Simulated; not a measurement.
Reactions of CH$_{3}$BClFZn (`B[CH](Cl)[Zn][F]`).

Program: an electronic-structure code. Geometries: PBE0-D4/def2-TZVP. ΔE: electronic, gas phase. CCSD(T)/CBS is the MP2 limit (def2-TZVPP, def2-QZVPP) plus CCSD(T) − MP2 in def2-TZVPP, frozen cores. This one scheme is used for every species. Functionals use def2-TZVPP. B3LYP here is the variant with VWN-RPA as its local correlation; programs differ in this. Scalar relativity is left out up to krypton. Each species was taken in one conformer, which may not be the lowest.

```json
{"reaction": "`B[CH](Cl)[Zn][F]` + H₂ → `[F][Zn][CH2]Cl` + BH₃", "HF/CBS(def2) (kcal/mol)": "-3.2", "ωB97X-V (kcal/mol)": "6.0", "B3LYP-D4 (kcal/mol)": "7.4", "CCSD(T)/CBS(def2) (kcal/mol)": "8.0"}
{"reaction": "`B[CH](Cl)[Zn][F]` + HCl → `BCl` + `[F][Zn][CH2]Cl`", "HF/CBS(def2) (kcal/mol)": "-17.8", "ωB97X-V (kcal/mol)": "-13.3", "B3LYP-D4 (kcal/mol)": "-12.5", "CCSD(T)/CBS(def2) (kcal/mol)": "-11.6"}
{"reaction": "`B[CH](Cl)[Zn][F]` + `OB(O)O` → `OB(O)[O][Zn][F]` + `BCCl`", "HF/CBS(def2) (kcal/mol)": "-10.0", "ωB97X-V (kcal/mol)": "-1.5", "B3LYP-D4 (kcal/mol)": "0.8", "CCSD(T)/CBS(def2) (kcal/mol)": "-0.2"}
{"reaction": "`B[CH](Cl)[Zn][F]` + `C#C` → `C#[C][Zn][F]` + `BCCl`", "HF/CBS(def2) (kcal/mol)": "-12.9", "ωB97X-V (kcal/mol)": "-6.6", "B3LYP-D4 (kcal/mol)": "-4.5", "CCSD(T)/CBS(def2) (kcal/mol)": "-3.6"}
{"reaction": "`B[CH](Cl)[Zn][F]` + `CC(C)(C)O` → `CC(C)(C)[O][Zn][F]` + `BCCl`", "HF/CBS(def2) (kcal/mol)": "-7.5", "ωB97X-V (kcal/mol)": "-1.4", "B3LYP-D4 (kcal/mol)": "-0.4", "CCSD(T)/CBS(def2) (kcal/mol)": "-0.2"}
{"reaction": "`B[CH](Cl)[Zn][F]` + `NB(O)Cl` → `BOB(N)Cl` + `[F][Zn][CH2]Cl`", "HF/CBS(def2) (kcal/mol)": "-24.7", "ωB97X-V (kcal/mol)": "-18.8", "B3LYP-D4 (kcal/mol)": "-19.0", "CCSD(T)/CBS(def2) (kcal/mol)": "-17.5"}
```

Largest T1 diagnostic: 0.017, for `C#[C][Zn][F]`.

Wall-clock times of runs on species here (2 to 16 atoms): PBE0-D4/def2-TZVPP single point (15 runs), 0.05 to 6 s each on 2 to 4 threads, plus one NVIDIA H100 GPU for one of the runs; PBE0-D4/def2-TZVP vibrational analysis (12 runs), 0.15 s to 4.9 min each on 2 to 4 threads, plus one NVIDIA H100 GPU for one of the runs. They ran on various AMD EPYC and Arm Neoverse processors (where recorded). Some hosts and some GPUs were shared with other jobs. The program was a development build.
